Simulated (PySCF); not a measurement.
Isomers of C7H13FO2. Computed, not measured: TDDFT PBE0/def2-SVPD, vertical, gas phase, core orbitals frozen in the response in PySCF. Geometries: PBE0-D3(BJ)/def2-SVP; one conformer of each isolated species. Triplets are in the Tamm–Dancoff approximation. 'Strongest' means the level of largest summed f among the lowest 10 singlets; it needn't be the same kind of state in each.

Question: Rank by computed lowest singlet excitation energy, highest first.
A. `O(C)[C@H]1OC[C@@H](CF)CC1`
B. `CCC[C@@H]1OCCO[C@H]1F`
C. `COC(OC)/C(C)=C(/C)F`
D. `CCO[C@@H]1C[C@@H]1[C@@H](F)OC`

Answer: A (7.29 eV), B (6.97 eV), D (6.82 eV), C (6.33 eV).

```csv
SMILES,S1 (eV),HOMO (eV),T1 (eV),f (strongest),gap (eV),S1 mainly
CO[C@@H]1CC[C@H](CF)CO1,7.29,-7.71,7.19,0.03,8.34,H→L (94%)
CCC[C@@H]1OCCO[C@H]1F,6.97,-7.27,6.80,0.07,8.04,H→L (93%)
CCO[C@@H]1C[C@@H]1[C@@H](F)OC,6.82,-7.19,6.66,0.03,7.91,H→L (52%)
COC(OC)/C(C)=C(/C)F,6.33,-6.89,4.16,0.34,7.26,H→L+1 (92%)
```

H and L stand for HOMO and LUMO.

- `CO[C@@H]1CC[C@H](CF)CO1`: Löwdin shares by element: HOMO oxygen 48% or more, carbon 26% or more (atoms not listed hold the other 26%); LUMO carbon 25% or more, hydrogen 7% or more (atoms not listed hold the other 68%).
- `CCC[C@@H]1OCCO[C@H]1F`: Löwdin shares by element: HOMO oxygen 51%, carbon 19% or more (atoms not listed hold the other 30%); LUMO carbon 29% or more, hydrogen 21% or more (atoms not listed hold the other 51%).
- `CCO[C@@H]1C[C@@H]1[C@@H](F)OC`: Löwdin shares by element: HOMO oxygen 41% or more, carbon 36% or more (atoms not listed hold the other 23%); LUMO carbon 36% or more, hydrogen 7% or more (atoms not listed hold the other 57%).
- `COC(OC)/C(C)=C(/C)F`: Löwdin shares by element: HOMO carbon 66% or more, fluorine 12% (atoms not listed hold the other 22%); LUMO carbon 60% or more, fluorine 7% (atoms not listed hold the other 33%).

Without π bonds the low states are Rydberg-like; a valence basis with one diffuse set may place them up to an eV too high.

Run times: 4 timed runs behind this (TDDFT PBE0/def2-SVPD; inputs of 23 atoms) took 4.5 to 14 min of wall time each, on one thread of Arm Neoverse V1 or Arm Neoverse V2. The hosts were shared with other jobs, which can slow a run.
